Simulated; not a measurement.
A set of 12 reactions (ligand exchange), with CCSD(T)/CBS values in kJ/mol:

| reaction | ΔE |
| --- | --- |
| `[SiH3][GeH2][CH2]S` + `B[SiH2]N` → `B[SiH2]N[SiH3]` + `S[CH2][GeH3]` | -34.9 |
| `[OH][Ge][O][SiH3]` + H–F → `[F][Ge][O][SiH3]` + H₂O | -29.9 |
| `C[SiH2]F` + `CO[SiH](F)S` → `CO[SiH](F)S[SiH2]F` + CH₄ | -71.8 |
| `FBBCl` + `[SiH3][SeH]` → `[SiH3][Se]BCl` + `BF` | -103.7 |
| `OB[TeH]` + H₂S → `OBS` + H₂Te | -20.9 |
| `[Cl][InH][GeH3]` + NH₃ → `[NH2][GeH3]` + `[Cl][InH2]` | 65.6 |
| `NB(S)Cl` + H–F → `FB(S)Cl` + NH₃ | -16.7 |
| `CC1([SiH3])C[SiH2]1` + `OC(O)(O)O` → `OC(O)(O)O[SiH3]` + `CC1C[SiH2]1` | -69.7 |
| `[SiH3][CH2][AlH][SiH2]Cl` + `C[O][Ga]([OH])[SH]` → `C[O][Ga]([SH])[O][SiH3]` + `[CH3][AlH][SiH2]Cl` | -90.5 |
| `CCBS` + CH₃NH₂ → `CCBNC` + H₂S | -56.4 |
| `C/C(Cl)=[CH]\[AlH2]` + `CC(N)=S` → `CC(=S)[NH][AlH2]` + `C=C(C)Cl` | -76.9 |
| `C[Si](C)(F)F` + H₂S → `C[Si](C)(F)S` + H–F | 95.7 |

Isolated molecules relaxed with PBE0-D4/def2-TZVP; ΔE leaves out vibrations. CCSD(T)/CBS is the MP2 limit (def2-TZVPP, def2-QZVPP) plus CCSD(T) − MP2 in def2-TZVPP, frozen cores. This one scheme is used for every species. Functionals use def2-TZVPP. Elements past krypton have def2 core potentials. For Ga, Ge, In, Se, Te outer-core shells are correlated without core-valence functions, which leaves a few kJ/mol of doubt a bond. Scalar relativity is left out up to krypton. One conformer a species, not always the lowest. Close contacts that the SMILES don't draw, and that count in the energies: Cl···Al 2.50 Å in `[SiH3][CH2][AlH][SiH2]Cl`.

Question: Give the mean, mean absolute and largest difference (level minus CCSD(T)/CBS, kJ/mol) for: r2SCAN-D4, PBE0-D4, ωB97X-V, B2PLYP, r2SCAN, MP2/def2-TZVPP, SCS-MP2/def2-TZVPP, CCSD/def2-TZVPP, CCSD(T)/def2-TZVPP, HF/def2-QZVPP, MP2/def2-QZVPP, SCS-MP2/def2-QZVPP, HF/CBS(def2), MP2/CBS(def2). (An estimate is asked.)

Answer: the program gave:
| level | mean | mean absolute | largest |
| --- | --- | --- | --- |
| r2SCAN-D4 | 0.2 | 4.5 | -10.4 |
| PBE0-D4 | 2.6 | 5.5 | 11.1 |
| ωB97X-V | -1.1 | 4.8 | -10.3 |
| B2PLYP | -1.8 | 5.2 | 10.6 |
| r2SCAN | 0.4 | 4.8 | -11.3 |
| MP2/def2-TZVPP | -1.4 | 3.0 | -12.7 |
| SCS-MP2/def2-TZVPP | -3.0 | 4.6 | -10.9 |
| CCSD/def2-TZVPP | -1.4 | 4.9 | 8.6 |
| CCSD(T)/def2-TZVPP | -0.8 | 2.6 | -7.7 |
| HF/def2-QZVPP | -7.8 | 17.4 | -50.0 |
| MP2/def2-QZVPP | -1.1 | 3.2 | -12.6 |
| SCS-MP2/def2-QZVPP | -2.7 | 3.6 | -9.0 |
| HF/CBS(def2) | -7.8 | 17.5 | -50.3 |
| MP2/CBS(def2) | -0.6 | 4.2 | -13.1 |

The largest T1 diagnostic in the set is 0.017, for `CC(=S)[NH][AlH2]` (customary mark 0.02).

CCSD(T)/CBS is a level of theory with its own doubt, and the functionals carry their triple-zeta basis error, so these figures describe this set and don't rank the functionals.

Wall times of runs on species here (2 to 15 atoms): PBE0-D4/def2-TZVPP single point (43 runs), 0.15 to 9.6 s each on 2 to 4 threads, plus one NVIDIA H100 GPU for 2 of the runs; r2SCAN-D4/def2-TZVPP single point (43 runs), 0.45 to 12 s each on 2 to 4 threads, plus one NVIDIA H100 GPU for 2 of the runs; CCSD(T)/def2-QZVPP single point (11 runs), 0.75 to 24 s each on 2 to 4 threads, plus one NVIDIA H100 GPU for 3 of the runs; MP2/def2-QZVPP single point (32 runs), 3.5 to 59 s each on 2 to 4 threads, plus one NVIDIA H100 GPU for 3 of the runs; CCSD(T)/def2-TZVPP single point (43 runs), 0.25 s to 17 min each on 2 to 4 threads, plus one NVIDIA H100 GPU for 7 of the runs; PBE0-D4/def2-TZVP vibrational analysis (33 runs), 0.8 s to 5.8 min each on 2 to 4 threads. They ran on various AMD EPYC, Arm Neoverse and Intel Xeon processors (where recorded). Some hosts and some GPUs were shared, and the program was a development build.
